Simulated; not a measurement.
Geometry optimisation, UKS PBE-D4/STO-3G.

input.yaml

```yaml
crystal:
  periodic: [false, false, false]
  atoms:
    - { symbol: C, position_ang: [0.4253, -2.5844, 0.5971] }
    - { symbol: C, position_ang: [-0.1501, -1.3152, 0.5131] }
    - { symbol: B, position_ang: [0.4946, -0.1416, -0.3119] }
    - { symbol: C, position_ang: [1.9653, -0.3362, -1.1004] }
    - { symbol: Al, position_ang: [-0.3977, 1.7015, -0.336] }
    - { symbol: C, position_ang: [-2.1033, 1.9841, 0.6764] }
    - { symbol: H, position_ang: [1.3301, -2.7945, 0.0856] }
    - { symbol: H, position_ang: [-0.0911, -3.2914, 1.1529] }
    - { symbol: H, position_ang: [-1.0717, -1.0903, 1.0786] }
    - { symbol: H, position_ang: [2.193, 0.5984, -1.5738] }
    - { symbol: H, position_ang: [1.7465, -1.1348, -1.8448] }
    - { symbol: H, position_ang: [2.7116, -0.6426, -0.375] }
    - { symbol: H, position_ang: [0.2009, 2.9476, -1.1449] }
    - { symbol: H, position_ang: [-2.475, 3.0265, 0.5708] }
    - { symbol: H, position_ang: [-2.8723, 1.258, 0.2842] }
    - { symbol: H, position_ang: [-1.929, 1.792, 1.7723] }
magnetization:
  spin_polarized: true
basis:
  gaussian: { orbitals: STO-3G }
hamiltonian:
  xc: pbe
  dispersion: d4
relax:
  f_tol: 0.02
  max_steps: 40
```

Run as:

```bash
$ dft run input.yaml --threads 1 --pin off --max-ram 2048MiB --backend cpu --events-out ev --progress --plain --runs-dir out
```

Q: Where does it end, and by what steps?

A: The run converged. Limits of this set-up: minimal basis. After 37 steps the energy has fallen by 0.855 eV; H13 moved furthest, 2.78 Å.

| step | energy less start (eV) | largest force component (eV/Å) | accepted |
| --- | --- | --- | --- |
| 0 | 0.0000 | 4.805 | yes |
| 2 | -0.4867 | 1.324 | no |
| 4 | -0.6558 | 0.196 | yes |
| 6 | -0.6643 | 0.383 | yes |
| 8 | -0.6895 | 0.087 | yes |
| 10 | -0.7154 | 0.173 | yes |
| 12 | -0.7526 | 0.169 | yes |
| 14 | -0.7797 | 0.311 | yes |
| 16 | -0.8049 | 0.321 | yes |
| 18 | -0.8256 | 0.302 | yes |
| 20 | -0.8377 | 0.192 | yes |
| 22 | -0.8431 | 0.039 | yes |
| 24 | -0.8442 | 0.161 | yes |
| 26 | -0.8459 | 0.062 | yes |
| 28 | -0.8305 | 0.750 | no |
| 30 | -0.8495 | 0.211 | yes |
| 32 | -0.8531 | 0.040 | yes |
| 34 | -0.8473 | 0.256 | no |
| 36 | -0.8539 | 0.179 | no |
| 37 | -0.8548 | 0.019 | yes |

```xyz
16
Properties=species:S:1:pos:R:3
C 0.484 -2.815 0.184
C -0.122 -1.628 0.457
B 0.319 -0.286 -0.192
C 1.864 -0.039 -0.462
Al -1.076 1.112 -0.680
C -1.642 2.446 0.595
H 1.400 -2.871 -0.431
H 0.075 -3.789 0.512
H -1.056 -1.690 1.054
H 2.234 0.697 0.286
H 2.069 0.417 -1.451
H 2.499 -0.939 -0.359
H -1.730 1.163 -2.050
H -1.614 3.461 0.162
H -2.689 2.272 0.903
H -1.037 2.468 1.517
```

Run time: 3.2 min on 1 thread of Arm Neoverse V1 (shared host), peak memory 0.16 GiB.
